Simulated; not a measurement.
Trend from Rf2+ to Hs2+: ionisation energy by Delta-SCF between NIST ground configurations, and size. Method: Dirac Kohn-Sham, PBE, spin-unpolarised, spherical densities, finite nucleus; open shells fill j = l - 1/2 first; Fermi nuclear charge, rms radius of each element as measured or else 0.836 A^(1/3) + 0.57 fm; computed with a radial shooting solver on a logarithmic mesh with Libxc functionals.

species      configuration  IE (eV)  NIST (eV)       kind  r at 0.001 e/bohr^3 (bohr)
Rf2+         [Rn] 5f14 7s2   24.066      23.84     theory                        4.26
Db2+     [Rn] 5f14 6d2 7s1   24.287         23     theory                        4.09
Sg2+     [Rn] 5f14 6d3 7s1   25.432       25.8  semi-emp.                        4.06
Bh2+     [Rn] 5f14 6d4 7s1   26.531       26.7  semi-emp.                        4.02
Hs2+     [Rn] 5f14 6d5 7s1   26.973       29.3  semi-emp.                        3.98

Reference values: NIST Atomic Spectra Database (exp. = measured, semi-emp. = semi-empirical, theory = theoretical value adopted there). Spin polarisation and multiplet splitting are left out, so open shells lie too high by an amount that depends on their filling.

Beside tabulated values, note that spin-unpolarised runs miss the spin-polarisation part of the exchange energy of open shells.

Run times: 10 timed runs behind this took 0.26 to 0.28 s of wall time each (median 0.27 s), on one thread (processor not recorded).
